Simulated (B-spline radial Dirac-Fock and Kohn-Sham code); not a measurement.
## Conversion-electron coefficients: Np, 251 keV

Z = 93 (neptunium), transition energy 251 keV. Level of theory: a Dirac-Hartree-Slater potential of the neutral atom with a Latter tail (no hole, which puts coefficients of high multipoles low close above an edge), finite nucleus with surface currents; a B-spline atomic structure program. Subshells that would emit electrons below 1 keV are left out.

```tsv
subshell	electron energy (keV)	E1	M1	M2	M3	M4
K	132.33	0.0473	1.44	4.49	10.0	21.7
L1	228.57	0.00628	0.251	1.22	4.93	20.0
L2	229.40	0.00204	0.0327	0.193	1.06	5.45
L3	233.39	0.00133	0.00126	0.126	2.53	24.4
M1	245.26	0.00145	0.0601	0.312	1.37	6.04
M2	245.63	0.000512	0.00880	0.0543	0.311	1.69
M3	246.56	0.000354	0.000347	0.0370	0.784	8.07
M4	247.15	1.28e-05	1.31e-05	0.000644	0.0148	0.201
M5	247.34	1.38e-05	8.03e-06	4.63e-05	0.00466	0.211
total		0.0601	1.82	6.59	22.0	93.8
```

Question: For a pure M3 transition, what fraction of decays emits a photon?

Answer: 1/(1 + α) = 0.0435 with the total α = 22.0; the total includes the outer subshells that are not listed.

Values without a named source are computed, but for edge energies of neutral atoms, which are taken from tables.
